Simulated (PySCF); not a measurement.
# Simulated characterisation data

Method: geometry: GFN2-xTB, GIAO PBE0/pcSseg-1 shieldings, in PySCF 2.14 (one averaged value for each set of equivalent atoms, in vacuum, a single conformation, no relativistic terms).

Shifts are taken against calculated references (same method and geometry level): 1H, 13C against TMS. Splittings of carbon signals by F and P are missing where no couplings were computed. Where no couplings were computed, multiplicities follow the n + 1 count of equivalent neighbours, and m marks all less simple cases (inequivalent or close neighbours, rings, F or P nearby). Shifts are as computed. Against solution values, carbons near 30 ppm lie about +3 ppm off and those near 130 ppm about +5 ppm. Of 1211 compounds with measured shifts, 218 miss one by over three times the rms of a fit or turn the order of signals round; such compounds aren't used in these exercises.

Compound 1 (C₆H₄F₄NP). 1H NMR (500 MHz, computed): δ 6.97 (m, 2H), 6.79 (m, 2H). 13C{1H} NMR (computed): δ 214.5 (C), 129.6 (CH), 128.3 (C), 121.4 (CH). Structure: `F/C(=P/n1cccc1)C(F)(F)F`.

Compound 2 (C₆H₁₀F₂). 1H NMR (500 MHz, computed): δ 2.55 (m, 2H), 2.19 (m, 3H), 1.58 (m, 2H), 1.01 (t, 3H). 13C{1H} NMR (computed): δ 159.3, 159.1, 32.2, 22.5, 14.8, 14.3. Structure: `InChI=1S/C6H10F2/c1-3-4-6(8)5(2)7/h3-4H2,1-2H3/b6-5+`.

Timing: of two timed runs behind this (PBE0/pcSseg-1 NMR shielding; inputs of 16 to 18 atoms), the shorter needed 30 s of wall time and the longer 76 s, on one thread of Arm Neoverse V1. The hosts were shared, so the times are rough.
